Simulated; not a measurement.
Consider the homolysis of the F–Si bond: `N#C[Si](F)(Cl)Cl` → F• + `N#C[Si](Cl)Cl`•.

Isolated molecules relaxed with PBE0-D4/def2-TZVP; ΔE leaves out vibrations. CBS: MP2 limit from def2 TZ/QZ plus the TZ coupled-cluster correction, frozen cores. This one scheme is used for every species, atoms too. Functionals use def2-TZVPP. HSE06 is defined as in plane-wave codes. Open shells (•) are unrestricted, without spin–orbit coupling. Spin–orbit coupling would lower the free atoms: a little for F.

`N#C[Si](F)(Cl)Cl`:

```xyz
6

N    -1.963   -0.210    1.494
C    -1.029   -0.117    0.828
Si    0.439    0.036   -0.253
F     1.712   -0.089    0.660
Cl    0.417    1.837   -1.136
Cl    0.423   -1.458   -1.593
```

`N#C[Si](Cl)Cl`•:

```xyz
5

N    -0.904   -1.995   -0.765
C    -0.364   -1.025   -0.452
Si    0.642    0.465   -0.075
Cl   -0.431    2.099   -0.621
Cl    1.056    0.456    1.912
```

CCSD(T)/CBS gives +664.4 kJ/mol.

(1) Another level gave +644.7 kJ/mol. Which?
A. revPBE-D4/def2-TZVPP
B. r2SCAN/def2-TZVPP
C. LC-ωPBE/def2-TZVPP
D. HSE06-D4/def2-TZVPP

Largest T1 diagnostic among the species: 0.017.

Answers

(1) C. LC-ωPBE 644.7, r2SCAN 634.6, HSE06-D4 627.7, revPBE-D4 618.1 kJ/mol.

In def2-TZVPP, CCSD(T) changes the Hartree–Fock value by +150.8 kJ/mol (the triples alone add +8.8 kJ/mol) and MP2 changes it by +189.3 kJ/mol; breaking electron pairs costs correlation energy, which Hartree–Fock lacks. At CCSD(T), def2-SVP lies −59.5 kJ/mol from the extrapolated value and def2-TZVPP −19.6 kJ/mol: correlation converges slowly with the basis, and small sets miss more of it in the bonded molecule than in its fragments.

CCSD(T)/CBS has its own doubt, a few kJ/mol and more with outer-core shells, so smaller differences from it don't rank the levels.

Wall-clock times of runs on species here (5 to 6 atoms): revPBE-D4/def2-TZVPP single point (2 runs), 1.4 to 1.8 s each; LC-wPBE/def2-TZVPP single point, 2.5 s; HSE06-D4/def2-TZVPP single point, 2.6 s; CCSD(T)/def2-SVP single point (2 runs), 2.4 to 3.7 s each; PBE0-D4/def2-TZVP relaxation (2 runs), 16 to 24 s each; CCSD(T)/def2-TZVPP single point (2 runs), 49 s to 1.9 min each. They ran on 4 threads (processor not recorded). The program was a development build.
